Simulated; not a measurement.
Basis-set extrapolation for `BCCOC` (PBE0-D4/def2-TZVP geometry, frozen core). Multiplicity 1, RHF reference.

```tsv
	def2-TZVPP	def2-QZVPP
HF	-218.439375	-218.450012
MP2 correlation	-0.861387	-0.919834
CCSD(T) correlation	-0.947085	not run
```

Energies in hartree. Use E(X) = E(∞) + A·exp(−7.88·√X) for Hartree–Fock and E(X) = E(∞) + B·X^(−2.97) for correlation, with X = 3 and 4, and add CCSD(T) minus MP2 of the smaller set to the MP2 limit.

What is the CCSD(T) energy at the basis-set limit?

HF limit: -218.450012 + (-0.010637) × 0.13774 = -218.45148. MP2 limit: -0.919834 + (-0.058447) × 0.74074 = -0.96313. Higher-order term: -0.947085 − (-0.861387) = -0.08570. Total: -219.50031 hartree, 3.10 eV below CCSD(T)/def2-TZVPP.

Wall times of runs on this molecule (14 atoms): PBE0-D4/def2-TZVPP single point, 2.3 s; PBE0-D4/def2-TZVP vibrational analysis, 2.5 min. They ran on 4 threads of Intel Xeon at 2.6 GHz. The hosts were shared, and the program was a development build.
